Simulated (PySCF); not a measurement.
# Hs⁹⁴⁺: ionisation energy

Hs⁹⁴⁺ [Ne] 3s2 3p2 (3P) → Hs⁹⁵⁺ [Ne] 3s2 3p1 (2P), as a difference of total energies. Calculation: PySCF 2.14, in an even-tempered Gaussian basis (16 s from 40 bohr⁻², ratio 2.5; 13 p from 52 bohr⁻², ratio 2.5; 4 d from 190 bohr⁻², ratio 2.7; 4 f from 290 bohr⁻², ratio 2.7); scalar relativity by spin-free X2C-1e. Correlated levels: outer shells: 1s2 frozen; virtual orbitals above 40 to 60 times the deepest correlated orbital energy dropped. The calculations carry no spin-orbit coupling.

| method | ionisation energy (eV) |
| --- | --- |
| UHF | 15717.4 |
| MP2 (outer shells) | 15718.3 |
| SCS-MP2 (outer shells) | 15718.2 |
| CCSD (outer shells) | 15718.4 |
| CCSD(T) (outer shells) | 15718.4 |

Spin-orbit coupling is strong in these open shells (close to jj coupling). The scalar numbers leave it out and a first-order estimate fails, so it can dominate the gap to the real levels.

Breit and QED terms and the two-electron picture change are absent.

For comparison: 17500 ± 400 eV (theoretical estimate listed by NIST; NIST Atomic Spectra Database, ionization energies).
